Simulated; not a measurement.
PBE against B3LYP (VWN5) for [Ti(OH2)6]3+, multiplicity 2. Each level is taken at its own relaxed geometries (where no basis is named, def2-SVP; DFT functionals carry a dispersion term only where D3 is named).

The structure compared is the lowest at B3LYP (VWN5) among those that both levels reach and that pass the checks made (modes over 15 cm⁻¹, clear bonding, no singlet with degenerate open orbitals and, where defined, T1 under 0.022 for singlets or 0.03 for open shells and <S²> within 0.1 of the pure value). Its geometry at B3LYP (VWN5):

```xyz
19

Ti    -0.0002    -0.0001     0.0000
O     -1.9051    -0.7900     0.2806
H     -2.3223    -1.0709     1.1230
H     -2.5858    -0.9267    -0.4129
O     -0.8768     1.8666    -0.2801
H     -1.7774     2.1345     0.0030
H     -0.4762     2.6651    -0.6858
O     -0.1741    -0.4485    -2.0249
H     -0.3335     0.1725    -2.7675
H     -0.1433    -1.3431    -2.4270
O      0.1737     0.4486     2.0249
H      0.3338    -0.1723     2.7676
H      0.1436     1.3433     2.4268
O      0.8770    -1.8665     0.2803
H      1.7776    -2.1340    -0.0030
H      0.4768    -2.6651     0.6861
O      1.9048     0.7898    -0.2807
H      2.5856     0.9265     0.4128
H      2.3221     1.0704    -1.1232
```
Charge +3, spin multiplicity 2.

| quantity | PBE | B3LYP (VWN5) | PBE − B3LYP (VWN5) |
|---|---|---|---|
| mean O–H bond (Å) | 0.988 | 0.981 | +0.007 |
| mean O–Ti bond (Å) | 2.081 | 2.081 | -0.001 |
| highest mode (cm⁻¹) | 3614 | 3695 | -81 |
| harmonic zero-point energy (kcal/mol) | 92.50 | 94.78 | -2.28 |

The ab initio and DFT runs are unrestricted. B3LYP (VWN5) started from a stationary point reached with GFN2-xTB; PBE started from a stationary point reached with GFN2-xTB. Only some starts were tried; other isomers or loose complexes may lie lower. Modes are matched by rank, not by symmetry. 

B3LYP (VWN5) is itself an approximate functional, so these are differences between two approximations. Differences are taken before rounding.
Like structures have the same bonds, angles within 12° and torsions within 30°; open shells and d-metal species must also agree within 0.045 Å and 12 % in the top mode, and such a diatomic may not be both longer by over 0.015 Å and stiffer by over 3 % at one level, to screen out the grossest mismatches of electronic state.
The multiplicity was held at 2; other spin states were not compared, and one may lie lower.
Bonds are judged by distance (1.2 times the sum of covalent radii, 1.32 for bridging hydrogen, 1.5 where pieces are held stiffly; atoms across a flat four-ring of two O, N, S or halogen bridges, and doubly bridged s-block atoms, are not joined).
